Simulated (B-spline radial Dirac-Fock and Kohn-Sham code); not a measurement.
What relativity does to the binding energies of Ac⁷⁺

System: the Ac⁷⁺ ion, configuration [Xe] 4f14 5d10 6s2 6p2.

Both columns are ΔSCF binding energies of the configuration average from an atomic code on a B-spline grid: non-relativistic Hartree-Fock with a point nucleus, and Dirac-Fock with a finite nucleus and the Coulomb interaction alone, averaged over the two j levels with weights 2j+1.

```
shell  Hartree-Fock (eV)  Dirac-Fock (eV)  shift (eV)  shift (%)
   1s            94409.4         107499.1   +13089.72     +13.86
   2s            16446.9          20032.6    +3585.71     +21.80
   2p            15869.2          17096.3    +1227.10      +7.73
   3s             4204.0           5118.9     +914.87     +21.76
   3p             3924.3           4272.6     +348.29      +8.88
   3d             3407.6           3377.7      -29.81      -0.87
   4s             1128.3           1370.8     +242.47     +21.49
   4p              999.9           1086.4      +86.50      +8.65
   4d              762.9            750.4      -12.55      -1.65
   4f              434.7            401.5      -33.17      -7.63
   5s              313.9            368.2      +54.34     +17.31
   5p              263.1            278.5      +15.39      +5.85
   5d              174.0            167.9       -6.03      -3.47
   6s              105.9            118.3      +12.33     +11.65
   6p              91.72            94.74       +3.02      +3.29
```

Relativity binds 1s, 2s, 2p, 3s, 3p, 4s, 4p, 5s, 5p, 6s, 6p more strongly, among those listed most of all 2s in relative terms, and 3d, 4d, 4f, 5d more weakly, because the contracted s and p shells screen the nucleus better.

Values without a named source are computed, but for edge energies of neutral atoms, which are taken from tables.
